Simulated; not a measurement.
One group Y is varied and pulled off as a radical: adamantane-like cage (HSi)3(YSi)O6. Isolated molecules, 0 K electronic values unless said otherwise. Each species was relaxed from one start; no search for lower structures was made at this level. Strings in code marks are SMILES.

Computed with CAM-B3LYP-D3(BJ)/def2-SVP // B3LYP-D3(BJ)/def2-SVP.

| species | LUMO (eV) | dipole moment (D) | HOMO–LUMO gap (eV) |
|---|---|---|---|
| Y = ethyl (adamantane-like cage (HSi)3(ethylSi)O6) | 2.13 | 1.21 | 12.55 |
| Y = isopropyl (adamantane-like cage (HSi)3(isopropylSi)O6) | 2.15 | 1.18 | ? |
| Y = n-butyl (adamantane-like cage (HSi)3(n-butylSi)O6) | 2.20 | – | ? |
| Y = tert-butyl (adamantane-like cage (HSi)3(tert-butylSi)O6) | 2.20 | ? | 11.95 |
| Y = vinyl (adamantane-like cage (HSi)3(vinylSi)O6) | 0.41 | 1.27 | ? |
| Y = allyl | 1.36 | – | ? |
| Y = phenyl (adamantane-like cage (HSi)3(phenylSi)O6) | 0.19 | 1.61 | 8.95 |
| Y = cyclopentyl (adamantane-like cage (HSi)3(cyclopentylSi)O6) | 2.18 | – | 12.34 |

### Question
What belongs in the gaps?

### Answer

- Y = isopropyl (adamantane-like cage (HSi)3(isopropylSi)O6), HOMO–LUMO gap (eV): 12.17
- Y = n-butyl (adamantane-like cage (HSi)3(n-butylSi)O6), HOMO–LUMO gap (eV): 12.43
- Y = tert-butyl (adamantane-like cage (HSi)3(tert-butylSi)O6), dipole moment (D): 1.13
- Y = vinyl (adamantane-like cage (HSi)3(vinylSi)O6), HOMO–LUMO gap (eV): 10.22
- Y = allyl, HOMO–LUMO gap (eV): 10.08
